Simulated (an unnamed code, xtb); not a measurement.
A geometry optimisation of CH3Cl2Pb− with r2SCAN-D4/def2-SVPD

The starting geometry of this gas-phase singlet has its atoms placed at random.

```tsv
atom	x (Å)	y (Å)	z (Å)
C	-1.6695	-0.8956	-0.9570
Cl	1.2848	-0.2391	-1.2353
Cl	0.8642	1.7702	0.4348
Pb	-1.4904	1.4716	0.4768
H	0.9253	1.0799	-0.8678
H	-0.4190	0.7870	-1.3226
H	1.1752	-1.4230	-0.9595
```

Problem. Guess where an optimisation with r2SCAN-D4/def2-SVPD ends from this start.

Solution. It loosens into CH2ClPb + ClH, which stay close as a complex (formulas without charges). Distances that change by over a tenth: Cl3–Pb4 (2.37 → 2.75 Å), Cl3–H5 (1.48 → 1.88 Å). Contacts that open: Cl2–H7 (1.22 → 3.40 Å), Pb4–H6 (2.20 → 2.83 Å). Contacts that close: C1–Pb4 (2.77 → 2.11 Å), C1–H6 (2.13 → 1.10 Å), C1–H7 (2.89 → 1.10 Å).

The energy falls by 12.87 eV over 34 steps:

| step | E − E(last) (eV) |
| --- | --- |
| 1 | 12.868 |
| 5 | 5.742 |
| 8 | 3.770 |
| 12 | 1.401 |
| 16 | 1.047 |
| 19 | 0.824 |
| 23 | 0.135 |
| 27 | 0.024 |
| 30 | 0.001 |
| 34 | 0.000 |

Final geometry (Å):

```yaml
atoms:
  - { symbol: C, position_ang: [-1.3206, -0.1616, -1.1242] }
  - { symbol: Cl, position_ang: [2.9787, -0.0451, -1.0361] }
  - { symbol: Cl, position_ang: [1.0483, 1.8936, 0.7354] }
  - { symbol: Pb, position_ang: [-1.6044, 1.2588, 0.4154] }
  - { symbol: H, position_ang: [2.1112, 0.7463, -0.3101] }
  - { symbol: H, position_ang: [-2.1886, -0.6841, -1.5572] }
  - { symbol: H, position_ang: [-0.3539, -0.4571, -1.5539] }
```

From the same start GFN2-xTB ends elsewhere, at `[CH3][Pb-]([Cl])[Cl]`.

From so rough a start the end depends on the optimiser's path, so another program may land elsewhere. No frequencies were run, so the end isn't proven a minimum. Atoms past krypton carry core potentials, without spin–orbit terms. Run with the unnamed code, 120 s on 4 threads of Arm Neoverse N1, on a shared host.
